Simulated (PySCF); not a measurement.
H4BCl2N (SMILES ClBCl.N), singlet, geometry from GFN2-xTB.

Input for PySCF:
```python
from pyscf import gto, scf, dft, tdscf

mol = gto.M(
    atom='''
B     0.54415055    0.22037604   -0.15024044
H     1.53880737    0.84921353   -0.23333101
Cl    0.36035092   -0.62582932    1.45864220
Cl   -0.94336372    1.15815361   -0.64644977
N     0.57009504   -1.02169358   -1.21891357
H    -0.31009778   -1.52499588   -1.10032608
H     1.34415270   -1.65259111   -1.01596910
H     0.62693727   -0.67116462   -2.17404802
''',
    basis='6-31g',
    verbose=3,
)

mf = dft.RKS(mol)
mf.xc = 'camb3lyp'
mf.kernel()
td = mf.TDDFT()
td.nstates = 15
td.kernel()
td.analyze()
```

**Question.** What does this run give for the HOMO energy, six lowest excitation energies, number of basis functions, dipole moment, total energy, HOMO-LUMO gap?

**Answer.** 
```json
{
  "HOMO energy": "-9.21 eV",
  "six_lowest_excitation_energies": "7.89, 7.94, 8.42, 8.58, 9.42, 9.43 eV",
  "number_of_basis_functions": "52",
  "dipole_moment": "7.03 D",
  "total_energy": "-1002.4049 Eh",
  "HOMO-LUMO gap": "10.83 eV"
}
```
